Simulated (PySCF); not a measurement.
A PySCF script (with the pyscf-properties extension) for the NMR shieldings of `C=C[C@H]1C[C@H]([S][GeH3])C1`, C6H12GeS, on a GFN2-xTB geometry:

```python
import basis_set_exchange as bse
import numpy as np
from pyscf import gto, dft
from pyscf.prop import nmr

atoms = """
C    -3.333326    1.094012   -0.018561
C    -2.190631    0.457069   -0.195522
C    -1.182153    0.222472    0.874947
C    -0.679915   -1.238461    0.948325
C     0.622993   -0.809804    0.268721
S     2.149105   -1.399225    1.094920
Ge    3.609724   -0.243030   -0.062883
C     0.247833    0.658878    0.480444
H    -3.616706    1.492105    0.942291
H    -4.033935    1.245351   -0.821710
H    -1.928274    0.064435   -1.169881
H    -1.536384    0.631295    1.821873
H    -1.273838   -1.976741    0.413337
H    -0.521327   -1.578418    1.969199
H     0.678912   -1.101039   -0.780572
H     3.445090    1.237225    0.148785
H     4.980223   -0.650880    0.368767
H     3.442296   -0.507588   -1.534629
H     0.328974    1.300225   -0.397023
H     0.786192    1.112798    1.310723
"""
names = dict.fromkeys(["C", "S", "Ge", "H"], "pcSseg-1")
basis = {el: gto.basis.parse(bse.get_basis(n, elements=[el], fmt="nwchem")) for el, n in names.items()}
mol = gto.M(atom=atoms, basis=basis, charge=0, verbose=0)
mf = dft.RKS(mol, xc="PBE0")
mf.grids.level = 2
mf.grids.alignment = dft.numint.BLKSIZE   # the property module wants whole blocks of grid points
mf.conv_tol = 1e-9
mf.kernel()

calc = nmr.RKS(mf)   # GIAO
C = mf.mo_coeff
Co = C[:, mf.mo_occ > 0]
resp = mf.gen_response(singlet=True, hermi=2)
def vind(x):   # induced exchange potential for any number of trial vectors
    d = np.einsum("pi,xij,qj->xpq", C, 2 * x.reshape(-1, C.shape[1], Co.shape[1]), Co, optimize=True)
    return np.einsum("xpq,pi,qj->xij", resp(d - d.transpose(0, 2, 1)), C, Co, optimize=True).ravel()
mo1, _ = nmr.rhf.solve_mo1(calc, with_cphf=vind)
sigma = calc.kernel(mo1)
for i, s in enumerate(sigma):   # ppm
    print("%2d %-2s %9.2f" % (i, mol.atom_pure_symbol(i), np.trace(s) / 3))
```

Question: What are the results?

Answer: 
```
 0 C      67.47
 1 C      35.04
 2 C     149.23
 3 C     149.03
 4 C     148.55
 5 S     616.78
 6 Ge   1510.27
 7 C     145.72
 8 H      26.46
 9 H      26.50
10 H      25.40
11 H      28.94
12 H      29.48
13 H      29.23
14 H      28.27
15 H      27.32
16 H      27.55
17 H      27.46
18 H      29.46
19 H      29.31
```

These numbers come from an equivalent density-fitted implementation of the same equations, which agrees with the script to about 0.01 ppm for H and up to a few tenths of a ppm for heavy atoms, so last digits may differ.

Relativistic effects, spin–orbit coupling among them, are left out; they matter for Ge and for the light atoms bonded to it.

Size and cost of the density-fitted run: 227 basis functions, 58 s wall time on 1 thread of an Arm Neoverse V1, shared host; peak memory 0.96 GiB.
